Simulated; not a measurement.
Species: Lr2+. Configuration: [Hg] 5f14 6p4 7s1 6d2 (not the ground configuration). Calculated with a radial shooting solver on a logarithmic mesh with Libxc functionals: Dirac Kohn-Sham, LDA (Slater exchange, Perdew-Wang correlation), spin-unpolarised, spherical densities, finite nucleus; open shells fill j = l - 1/2 first; Fermi nuclear charge, rms radius 5.95 fm (estimated from 0.836 A^(1/3) + 0.57 fm).

Spin-orbit splittings of the eigenvalues, e(l+1/2) - e(l-1/2), with zeta = 2 splitting/(2l+1) and mean radii in bohr:

shell  occ.  splitting (eV)  zeta (eV)  <r> j=l-1/2  <r> j=l+1/2
2p        6            6823       4549      0.03734      0.04919
3p        6            1618       1078       0.1149       0.1361
3d       10           303.5      121.4       0.1165       0.1225
4p        6           445.1      296.8       0.2621       0.3020
4d       10           77.58      31.03       0.2948       0.3060
4f       14           21.93      6.267       0.2873       0.2927
5p        6           119.0      79.32       0.5495       0.6330
5d       10           17.40      6.961       0.6866       0.7146
5f       14           2.715     0.7758       0.9599       0.9903
6p        4           19.34      12.89        1.285        1.545
6d        2           1.278     0.5111        2.200        2.323

Time and hardware: the calculation behind this took 0.16 s (wall time) on one thread (processor not recorded).
